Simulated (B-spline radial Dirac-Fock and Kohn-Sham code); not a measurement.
Widths and yields of inner-shell holes in Db⁺

System: dubnium as Db⁺ in the configuration [Rn] 5f14 6d2 7s2 (predicted ground configuration).

Input file task.json (cfg lists n, l and occupation; rrms is the nuclear radius in fm):

```json
{"items": [{
  "Z": 105,
  "q": 1,
  "cfg": [[1, 0, 2], [2, 0, 2], [2, 1, 6], [3, 0, 2], [3, 1, 6], [3, 2, 10], [4, 0, 2], [4, 1, 6], [4, 2, 10], [4, 3, 14], [5, 0, 2], [5, 1, 6], [5, 2, 10], [5, 3, 14], [6, 0, 2], [6, 1, 6], [6, 2, 2], [7, 0, 2]],
  "A": 268,
  "rrms": 5.9599,
  "do": ["binding", "quiet", "decay"],
  "holes": ["K", "L1", "L2", "L3", "M1", "M2", "M3", "M4", "M5", "N1", "N2", "N3", "N4", "N5", "N6", "N7"]
}]}
```

Command: `python xray_run.py task.json out`

Model: independent-particle radiative and Coulomb Auger rates from relativistic LDA hole-state orbitals, with Dirac-Fock energies. Program: a radial B-spline solver.

Partial widths are in eV. Coster-Kronig decay leaves a hole in the same principal shell; its rates are the weakest part of the model, often 1.5 to 2.5 times too large and more for N holes. Holes without an open Auger channel, or with an unreliable SCF state, are not listed.

```tsv
hole	radiative	Auger	Coster-Kronig	total	fluorescence yield	lifetime (fs)
1s	153	2.74	0	156	0.982	0.00422
2s	4.96	2.45	11.4	18.8	0.263	0.0350
2p1/2	8.19	3.18	2.53	13.9	0.589	0.0473
2p3/2	6.62	5.37	0	12.0	0.552	0.0549
3s	0.274	1.99	19.3	21.5	0.0127	0.0306
3p1/2	0.275	2.06	15.0	17.3	0.0159	0.0380
3p3/2	0.310	3.28	9.80	13.4	0.0232	0.0492
3d3/2	0.441	4.55	0.582	5.58	0.0790	0.118
3d5/2	0.398	4.94	0	5.34	0.0746	0.123
4s	0.0212	0.735	13.2	13.9	0.00152	0.0473
4p1/2	0.0244	0.777	13.0	13.8	0.00177	0.0479
4p3/2	0.0156	0.924	9.58	10.5	0.00148	0.0626
4d3/2	0.0114	1.09	5.72	6.83	0.00168	0.0964
4d5/2	0.00900	1.25	5.30	6.56	0.00137	0.100
4f5/2	0.000401	1.16	0	1.16	0.000345	0.565
4f7/2	0.000348	1.23	0	1.23	0.000283	0.536
```

Values without a named source are computed, but for edge energies of neutral atoms, which are taken from tables.
